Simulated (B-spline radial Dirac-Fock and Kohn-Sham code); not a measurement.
Scattering functions of Og

System: the free oganesson atom, [Rn] 5f14 6d10 7s2 7p6 (predicted ground configuration).

The run's input, task.json:

```json
{"items": [{
  "Z": 118,
  "q": 0,
  "cfg": [[1, 0, 2], [2, 0, 2], [2, 1, 6], [3, 0, 2], [3, 1, 6], [3, 2, 10], [4, 0, 2], [4, 1, 6], [4, 2, 10], [4, 3, 14], [5, 0, 2], [5, 1, 6], [5, 2, 10], [5, 3, 14], [6, 0, 2], [6, 1, 6], [6, 2, 10], [7, 0, 2], [7, 1, 6]],
  "A": 295,
  "rrms": 6.1352,
  "do": ["scatter"],
  "s": [0.0, 0.05, 0.1, 0.15, 0.2, 0.25, 0.3, 0.35, 0.4, 0.45, 0.5, 0.6, 0.7, 0.8, 0.9, 1.0, 1.1, 1.2, 1.4, 1.6, 1.8, 2.0, 2.5, 3.0, 3.5, 4.0, 5.0, 6.0],
  "pz": [0, 0.1, 0.2, 0.3, 0.4, 0.5, 0.6, 0.8, 1.0, 1.2, 1.4, 1.6, 1.8, 2.0, 2.5, 3.0, 4.0, 5.0, 7.0, 10.0, 15.0, 20.0, 30.0, 40.0, 60.0, 100.0],
  "hv_scatter": [1000, 2000, 5000, 8047.8, 10000, 17479.3, 20000, 30000, 50000, 100000, 200000, 500000, 1000000]
}]}
```

Run with: `python xray_run.py task.json out`

Ground-state iterations (step, energy in Ha, error):

```
  1 -54793.56717379 1.13e+01
  2 -54805.69876889 6.02e-01
  3 -54806.35189767 2.39e-01
  4 -54806.41671230 1.02e-01
  5 -54806.42595831 1.79e-02
  6 -54806.42676130 2.19e-03
  7 -54806.42679281 2.77e-04
  8 -54806.42679544 8.96e-05
  9 -54806.42679600 3.60e-05
 10 -54806.42679604 2.81e-06
 11 -54806.42679604 4.23e-07
```

The computed values come from a radial B-spline solver: Dirac-Fock orbitals of the configuration average with a finite nucleus. f₀ is the Fourier transform of the spherical electron density, S the Waller-Hartree incoherent function, and s = sin θ/λ.

```tsv
s (Å⁻¹)	f₀	S
0	118.000	0.000
0.05	116.263	1.902
0.1	111.863	5.694
0.15	106.307	9.566
0.2	100.604	13.430
0.25	95.150	17.118
0.3	90.046	20.446
0.35	85.304	23.481
0.4	80.910	26.342
0.45	76.846	29.065
0.5	73.089	31.640
0.6	66.404	36.352
0.7	60.668	40.623
0.8	55.721	44.541
0.9	51.433	48.114
1	47.709	51.381
1.1	44.467	54.407
1.2	41.638	57.233
1.4	36.963	62.365
1.6	33.216	66.936
1.8	30.038	71.028
2	27.212	74.600
2.5	21.283	81.345
3	17.073	86.294
3.5	14.453	90.537
4	12.816	94.258
5	10.462	99.927
6	8.394	103.658
```

f₀ starts at the number of electrons, 118, and has fallen to half at s ≈ 0.73 Å⁻¹. The sum of ⟨r²⟩ over the electrons is 98.82 bohr². It fixes the forward electron scattering factor, f_e(0) = (a₀/3)Σ⟨r²⟩ = 17.432 Å.
